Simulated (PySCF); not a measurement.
## The 19-electron isoelectronic series, spin-free X2C

All values are computed (PySCF 2.14, energy differences of UHF-based or UKS calculations, no spin-orbit coupling). Each ion has its own even-tempered basis scaled to its charge (17s13p7d4f3g for the first); frozen: [Ne]. Ionisation energies in eV.

| ion | configuration | UHF | LDA | PBE | PBE0 | r2SCAN | MP2 (outer shells) | NIST (with spin-orbit, Breit and QED) |
| --- | --- | --- | --- | --- | --- | --- | --- | --- |
| Pu⁷⁵⁺ | [Ar] 3d1 (2D) | 9569.2 | 9568.6 | 9571.3 | 9571.2 | 9572.4 | 9569.0 | 9700 ± 100 (t) |
| Am⁷⁶⁺ | [Ar] 3d1 (2D) | 9816.7 | 9816.1 | 9818.9 | 9818.7 | 9820.0 | 9816.5 | 9960 ± 110 (t) |
| Cm⁷⁷⁺ | [Ar] 3d1 (2D) | 10067.6 | 10066.9 | 10069.7 | 10069.6 | 10070.8 | 10067.4 | 10220 ± 120 (t) |
| Bk⁷⁸⁺ | [Ar] 3d1 (2D) | 10321.7 | 10321.0 | 10323.9 | 10323.7 | 10325.0 | 10321.6 | 10480 ± 120 (t) |
| Cf⁷⁹⁺ | [Ar] 3d1 (2D) | 10579.2 | 10578.4 | 10581.3 | 10581.2 | 10582.4 | 10579.0 | 10740 ± 140 (t) |
| Es⁸⁰⁺ | [Ar] 3d1 (2D) | 10839.8 | 10839.0 | 10842.0 | 10841.8 | 10843.1 | 10839.6 | 11010 ± 150 (t) |
| Fm⁸¹⁺ | [Ar] 3d1 (2D) | 11103.8 | 11103.0 | 11106.0 | 11105.9 | 11107.1 | 11103.7 | 11280 ± 160 (t) |
| Md⁸²⁺ | [Ar] 3d1 (2D) | 11371.2 | 11370.3 | 11373.4 | 11373.3 | 11374.5 | 11371.1 | 11560 ± 170 (t) |
| No⁸³⁺ | [Ar] 3d1 (2D) | 11641.9 | 11640.9 | 11644.1 | 11644.0 | 11645.2 | 11641.8 | 11840 ± 190 (t) |
| Lr⁸⁴⁺ | [Ar] 3d1 (2D) | 11915.9 | 11914.9 | 11918.1 | 11918.0 | 11919.3 | 11915.8 | 12120 ± 200 (t) |

Each ion has its own basis, so a series isn't perfectly smooth.

NIST values marked (s) are semi-empirical, (t) theoretical. Open shells are high-spin determinants of the terms that Hund's rules give.

Spin-orbit coupling of the open shells is absent from the calculated values and included in NIST's; it grows fast with Z.
